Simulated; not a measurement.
The numbers below are computed, except where a source is named.
Task: These are the eigenvalues of the occupied orbitals of an atom or ion with whole-number occupations (eV). Code: a radial shooting solver on a logarithmic mesh with Libxc functionals. Model: scalar-relativistic Kohn-Sham, BLYP, spin-polarised, spherical densities, finite nucleus; Fermi nuclear charge, rms radius of each element as measured or else 0.836 A^(1/3) + 0.57 fm.

orbital  eigenvalue
1s down   -96788.19
1s up     -96788.18
2s up     -18295.71
2s down   -18295.54
2p up     -15704.92
2p down   -15704.78
3s up     -5142.940
3s down   -5138.342
3p up     -4406.832
3p down   -4402.088
3d up     -3690.750
3d down   -3687.103
4s up     -1854.829
4s down   -1847.839
4p up     -1606.353
4p down   -1599.750
4d up     -1332.640
4d down   -1326.129
4f up     -1039.440
4f down   -1032.196

Which element is it, and in what charge state? The configuration may be excited. Open shells, if any, are filled with parallel spins first.

Result: Z = 85, astatine, charge +29: At29+ in [Kr] 4d10 4f10. The list shows which subshells hold electrons but not how many an open one holds; the 1s level, -3556.9 hartree, gives Z - s = 84.3 by -(Z - s)^2/2, which with screening and relativity narrows Z to a few neighbours, and the depths of the outer levels then fix element, charge and occupations together.

The calculation behind this took 0.21 s on one thread (processor not recorded).
